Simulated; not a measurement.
All-electron atom: Am IV in [Rn] 5f6. Calculated with a radial shooting solver on a logarithmic mesh with Libxc functionals: Dirac Kohn-Sham, PBE, spin-unpolarised, spherical densities, finite nucleus; open shells fill j = l - 1/2 first; Fermi nuclear charge, rms radius 5.9048 fm.

Unscreened Slater integrals over Kohn-Sham orbitals (eV). Large and small components are both included. Empty in this configuration: 5f7/2.

\begin{tabular}{lr}
integral & value \\ \hline
F0(5f5/2,5f5/2) & 20.060 \\
F2(5f5/2,5f5/2) & 9.9104 \\
F4(5f5/2,5f5/2) & 6.4412 \\
F0(5f5/2,6p3/2) & 15.835 \\
F2(5f5/2,6p3/2) & 6.9541 \\
G2(5f5/2,6p3/2) & 4.5149 \\
G4(5f5/2,6p3/2) & 3.3460 \\
F0(5f5/2,6p1/2) & 17.444 \\
G2(5f5/2,6p1/2) & 6.1147 \\
F0(5f5/2,6s1/2) & 18.606 \\
G3(5f5/2,6s1/2) & 5.9367 \\
F0(5f5/2,5f7/2) & 19.800 \\
F2(5f5/2,5f7/2) & 9.7691 \\
F4(5f5/2,5f7/2) & 6.3441 \\
G2(5f5/2,5f7/2) & 9.7569 \\
G4(5f5/2,5f7/2) & 6.3377 \\
G6(5f5/2,5f7/2) & 4.6394 \\
F0(6p3/2,6p3/2) & 14.003 \\
F2(6p3/2,6p3/2) & 7.6883 \\
F0(6p3/2,6p1/2) & 14.891 \\
G2(6p3/2,6p1/2) & 7.6422 \\
F0(6p3/2,6s1/2) & 15.460 \\
G1(6p3/2,6s1/2) & 9.0939 \\
F0(6p3/2,5f7/2) & 15.720 \\
F2(6p3/2,5f7/2) & 7.0052 \\
G2(6p3/2,5f7/2) & 4.6823 \\
G4(6p3/2,5f7/2) & 3.4491 \\
F0(6p1/2,6p1/2) & 16.066 \\
F0(6p1/2,6s1/2) & 16.846 \\
G1(6p1/2,6s1/2) & 11.602 \\
F0(6p1/2,5f7/2) & 17.289 \\
G4(6p1/2,5f7/2) & 4.4999 \\
F0(6s1/2,6s1/2) & 17.788 \\
F0(6s1/2,5f7/2) & 18.416 \\
G3(6s1/2,5f7/2) & 6.0048 \\
F0(5f7/2,5f7/2) & 19.549 \\
F2(5f7/2,5f7/2) & 9.6396 \\
F4(5f7/2,5f7/2) & 6.2566 \\
F6(5f7/2,5f7/2) & 4.5784 \\
\end{tabular}

Timing: the calculation behind this took 0.19 s on one thread (processor not recorded).
